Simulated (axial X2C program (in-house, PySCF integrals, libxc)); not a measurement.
## CfN: a free-ion multiplet in an axial field

Calculated with an axial X2C code built on PySCF integrals: two-component X2C with atomic mean-field Coulomb and Gaunt terms, basis Cf dyall-v3z, N dyall-av3z (cores contracted in-house). Orbitals come from Hartree–Fock averaged over the configuration Cf f9 s0; CI then distributes these electrons over the f, s shells of Cf.

R = 2.005 Å.

Question: Which level do Hund's rules give for f9, how many Ω levels does it split into, and what is its Landé factor?

Answer: S = 5/2, L = 5, J = 15/2 (6H15/2). It gives Ω = 1/2 to 15/2, 8 levels. gJ = 3/2 + [S(S+1) − L(L+1)]/[2J(J+1)] = 1.333, so g∥ = 2gJΩ.

The computed levels compare thus:

```
   Ω  energy (cm⁻¹)  g∥ computed   2gJΩ
13/2              0        16.76  17.33
15/2            416        19.45  20.00
11/2            789        14.04  14.67
 1/2           1269         1.34   1.33
 3/2           1564         3.98   4.00
 9/2           1671        11.47  12.00
 5/2           1942         6.53   6.67
 7/2           2060         9.01   9.33
```

The 8 lowest levels are just these Ω; they span 2060 cm⁻¹, the lowest has Ω = 13/2, and the next level lies at 7622 cm⁻¹. Departures of g∥ from 2gJΩ come from intermediate coupling and from mixing with the higher-lying level J − 1 of the term. The computed g∥ is the magnitude of 2⟨Lz + ge Sz⟩.

There is no dynamic correlation: spin–orbit spacings and, for f shells, spacings inside one term are the most reliable numbers, splittings between terms come out too wide, and energies between configurations are not reliable, so the lowest level need not be the ground state of the molecule. At most 4 roots were kept for each Ω > 0 (twice that for Ω = 0) within 2.2 eV of the lowest, so higher up levels can be missing between those listed; levels with Ω > 0 are doubly degenerate and listed once, Ω = 0 levels singly. States that fill the shells left empty in the average are placed too high. Along the bond the averaged SCF switches between close solutions, so this one may not be the lowest.

Run time: the calculation behind this (2 atoms in its input) took 3.6 s of wall time on one thread of Arm Neoverse V1. The host was shared with other jobs, which can slow a run.
